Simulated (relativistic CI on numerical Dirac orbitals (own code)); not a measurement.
# Radial parameters of Rn18+

Method of calculation: Dirac-Coulomb-Breit CI, orbitals from a KLI potential per configuration, a model potential for QED, unscaled Slater integrals (own radial code, finite nucleus).

Slater integrals F^k, G^k are unscaled and averaged over j, outside the closed core [Kr] 4d10; ζ comes from projecting the Hamiltonian with its Breit term on Σ l·s of the shell.

- 4f14.5s2.5p5.5d: ζ(5p) = 210460, F^2(5p,5d) = 122530, G^1(5p,5d) = 151890, G^3(5p,5d) = 96906, ζ(5d) = 21193 cm⁻¹; <r>(5p) = 0.7983, <r^2>(5p) = 0.712, <r>(5d) = 0.8955, <r^2>(5d) = 0.8991 (bohr units).
- 4f14.5s.5p6.5d: G^2(5s,5d) = 111080, ζ(5d) = 21176 cm⁻¹; <r>(5s) = 0.731, <r^2>(5s) = 0.5953, <r>(5d) = 0.8951, <r^2>(5d) = 0.8985 (bohr units).
- 4f14.5s2.5p5.5f: ζ(5p) = 211610, F^2(5p,5f) = 103160, G^2(5p,5f) = 89726, G^4(5p,5f) = 62193, ζ(5f) = 2720.8 cm⁻¹; <r>(5p) = 0.7974, <r^2>(5p) = 0.7107, <r>(5f) = 1.044, <r^2>(5f) = 1.234 (bohr units).

In this model ζ of a weakly bound d, f or g electron outside closed shells comes out too small, for d by up to a factor of two or three and at times with the wrong sign; that of an outer p electron is too small as well.

Averages of the first 10 configurations, taken without configuration mixing, which lowers the lowest level and can move excited configurations by several eV; other configurations of the list can lie among them:

```
  Configuration  Parity  States  Average energy above the lowest level (eV)
   4f14.5s2.5p6    even       1                                         0.1
4f14.5s2.5p5.5d     odd      60                                        99.1
 4f14.5s.5p6.5d    even      20                                       185.3
4f14.5s2.5p5.5f    even      84                                       201.8
 4f14.5s.5p6.5f     odd      28                                       288.4
4f14.5s2.5p5.5g     odd     108                                       280.7
4f14.5s2.5p5.6s     odd      12                                       184.5
 4f14.5s.5p6.5g    even      36                                       367.7
4f14.5s2.5p5.6p    even      36                                       217.4
4f13.5s2.5p6.5d     odd     140                                       222.5
```

Time and hardware: the calculation behind this took 3.2 s (wall time) on one thread of AMD EPYC 7R43 (Zen 3). The host was shared, so the time is rough.
